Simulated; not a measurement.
Results of a calculation; reference values are marked as such.
Pu I, 94 electrons, occupied as [Rn] 5f6 7s2.

Level of theory: scalar-relativistic Kohn-Sham, BLYP, spin-polarised, spherical densities, point nucleus; open shells are filled with parallel spins first (spin-orbit coupling, left out, can overturn this in heavy ions) (a radial shooting solver on a logarithmic mesh with Libxc functionals).

Energy parts (eV):
part                       energy
total                  -804709.02
kinetic                 956948.81
electron-nucleus      -2046937.18
Hartree                 298676.15
exchange-correlation    -13396.80

Orbitals (lengths in bohr, moments of r in powers of bohr; r(max) is where P^2 peaks):
1s down: occ. 1; eigenvalue (eV) -122419.6; <r^2> 0.0002455; r(max) 0.007795; <r> 0.01320
1s up: occ. 1; eigenvalue (eV) -122419.6; <r^2> 0.0002455; r(max) 0.007795; <r> 0.01320
2s up: occ. 1; eigenvalue (eV) -23076.44; <r^2> 0.003659; r(max) 0.04666; <r> 0.05541
2s down: occ. 1; eigenvalue (eV) -23076.43; <r^2> 0.003659; r(max) 0.04666; <r> 0.05541
2p up: occ. 3; eigenvalue (eV) -19005.57; <r^2> 0.003316; r(max) 0.04016; <r> 0.05199
2p down: occ. 3; eigenvalue (eV) -19005.56; <r^2> 0.003316; r(max) 0.04016; <r> 0.05199
3s up: occ. 1; eigenvalue (eV) -5864.841; <r^2> 0.02345; r(max) 0.1323; <r> 0.1431
3s down: occ. 1; eigenvalue (eV) -5864.280; <r^2> 0.02345; r(max) 0.1323; <r> 0.1430
3p up: occ. 3; eigenvalue (eV) -4741.667; <r^2> 0.02540; r(max) 0.1357; <r> 0.1479
3p down: occ. 3; eigenvalue (eV) -4741.080; <r^2> 0.02540; r(max) 0.1357; <r> 0.1479
3d up: occ. 5; eigenvalue (eV) -3803.983; <r^2> 0.02119; r(max) 0.1110; <r> 0.1347
3d down: occ. 5; eigenvalue (eV) -3803.525; <r^2> 0.02118; r(max) 0.1110; <r> 0.1347
4s up: occ. 1; eigenvalue (eV) -1511.190; <r^2> 0.1078; r(max) 0.2942; <r> 0.3091
4s down: occ. 1; eigenvalue (eV) -1510.817; <r^2> 0.1078; r(max) 0.2942; <r> 0.3091
4p up: occ. 3; eigenvalue (eV) -1144.900; <r^2> 0.1267; r(max) 0.3157; <r> 0.3341
4p down: occ. 3; eigenvalue (eV) -1144.590; <r^2> 0.1267; r(max) 0.3157; <r> 0.3341
4d up: occ. 5; eigenvalue (eV) -788.9398; <r^2> 0.1379; r(max) 0.3185; <r> 0.3462
4d down: occ. 5; eigenvalue (eV) -788.5995; <r^2> 0.1378; r(max) 0.3186; <r> 0.3462
4f up: occ. 7; eigenvalue (eV) -415.7197; <r^2> 0.1354; r(max) 0.2755; <r> 0.3405
4f down: occ. 7; eigenvalue (eV) -415.1774; <r^2> 0.1353; r(max) 0.2756; <r> 0.3404
5s up: occ. 1; eigenvalue (eV) -337.3526; <r^2> 0.4570; r(max) 0.6083; <r> 0.6395
5s down: occ. 1; eigenvalue (eV) -335.5193; <r^2> 0.4550; r(max) 0.6075; <r> 0.6381
5p up: occ. 3; eigenvalue (eV) -223.1934; <r^2> 0.5847; r(max) 0.6776; <r> 0.7219
5p down: occ. 3; eigenvalue (eV) -220.7707; <r^2> 0.5815; r(max) 0.6763; <r> 0.7199
5d up: occ. 5; eigenvalue (eV) -106.4466; <r^2> 0.8107; r(max) 0.7638; <r> 0.8449
5d down: occ. 5; eigenvalue (eV) -103.4607; <r^2> 0.8062; r(max) 0.7614; <r> 0.8423
6s up: occ. 1; eigenvalue (eV) -49.7742; <r^2> 2.229; r(max) 1.291; <r> 1.412
6s down: occ. 1; eigenvalue (eV) -46.7638; <r^2> 2.271; r(max) 1.295; <r> 1.425
6p up: occ. 3; eigenvalue (eV) -22.8886; <r^2> 3.534; r(max) 1.555; <r> 1.769
6p down: occ. 3; eigenvalue (eV) -20.6323; <r^2> 3.694; r(max) 1.570; <r> 1.807
7s up: occ. 1; eigenvalue (eV) -3.8625; <r^2> 18.88; r(max) 3.420; <r> 4.073
7s down: occ. 1; eigenvalue (eV) -3.5113; <r^2> 20.45; r(max) 3.548; <r> 4.237
5f up: occ. 6; eigenvalue (eV) -2.6273; <r^2> 2.576; r(max) 0.9940; <r> 1.414

The highest occupied level is 5f up at -2.627 eV. The density falls to 0.001 e/bohr^3 at r = 5.22 bohr. Summed over all electrons, <r^2> = 98.15 bohr^2, which gives a Langevin (diamagnetic) susceptibility term of -77.7 x 10^-6 cm^3/mol. Spin moment in Bohr magnetons: 6.

Time and hardware: the calculation behind this took 0.62 s of wall time on one thread (processor not recorded).
